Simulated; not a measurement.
N, configuration 1s1 2s2 2p3 3s1 (not the ground configuration).

All-electron calculation, scalar-relativistic Kohn-Sham, B86b exchange with PBE correlation, spin-unpolarised, spherical densities, finite nucleus; Fermi nuclear charge, rms radius 2.5582 fm. Program: a radial shooting solver on a logarithmic mesh with Libxc functionals.

Energy parts (Ry):
| part | energy |
|---|---|
| total | -78.39689 |
| kinetic | 78.15634 |
| electron-nucleus | -185.96776 |
| Hartree | 39.17655 |
| exchange-correlation | -9.76202 |

Orbitals (lengths in bohr, moments of r in powers of bohr):
\begin{tabular}{lrrr}
orbital & occ. & eigenvalue (Ry) & <r> \\ \hline
1s & 1 & -33.13666 & 0.2199 \\
2s & 2 & -2.23717 & 1.151 \\
2p & 3 & -1.39219 & 1.115 \\
3s & 1 & -0.17003 & 5.039 \\
3p & 0 & -0.07286 & 6.497 \\
\end{tabular}

The highest occupied level is 3s at -2.313 eV. The density falls to 0.001 e/bohr^3 at r = 4.30 bohr. Summed over all electrons, <r^2> = 37.39 bohr^2, which gives a Langevin (diamagnetic) susceptibility term of -29.6 x 10^-6 cm^3/mol.

The calculation behind this took 0.07 s on one thread (processor not recorded).
